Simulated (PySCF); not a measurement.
Someone meant to run PySCF with HF/6-311G** on CF₃, charge +1, singlet, geometry from GFN2-xTB (a state made from the parent by changing its charge).

PySCF was given this input:
```python
from pyscf import gto, scf

mol = gto.Mole()
mol.atom = '''
F 
C  1 1.237248
F  2 1.237248 1 120.000000
F  2 1.237248 1 120.000000 3 -180.000000
'''
mol.basis = '6-311g**x'
mol.charge = 1
mol.verbose = 4
mol.build()

mf = scf.RHF(mol)
mf.kernel()
mf.analyze()
```

Output, abridged:

```
Traceback (most recent call last):
  File "input.py", line 13, in <module>
  File "site-packages/pyscf/gto/mole.py", line 2563, in build
  File "site-packages/pyscf/gto/mole.py", line 458, in format_basis
  File "site-packages/pyscf/gto/mole.py", line 493, in converter
  File "site-packages/pyscf/gto/mole.py", line 486, in load
  File "site-packages/pyscf/gto/basis/__init__.py", line 678, in load
  File "site-packages/pyscf/gto/basis/__init__.py", line 505, in _parse_pople_basis
KeyError: '6311g**x'
```

Q: Find the mistake and give the fix.

A: The basis name is misspelt as 6-311g**x. The program stops before any SCF cycle: `KeyError: '6311g**x'`. Mend: type 6-311G**.
```diff
 '''
-mol.basis = '6-311g**x'
+mol.basis = '6-311g**'
 mol.charge = 1
```
The mended run converges to -335.89494 Eh.
